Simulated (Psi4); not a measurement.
Psi4 was given this input:
```
memory 2 GB

molecule {
1 1
F    -0.00000000   -0.00000000   -1.32970099
Ge    0.00000000    0.00000000    0.37397840
}

set {
  basis def2-tzvp
}

energy('wb97x-v')
print_variables()
```

### Question
What does this run give for the total energy, number of basis functions, nuclear repulsion energy?

### Answer

| Quantity | Result |
|---|---|
| total energy | -2176.3800 Eh |
| number of basis functions | 79 |
| nuclear repulsion energy | 89.4552 Eh |
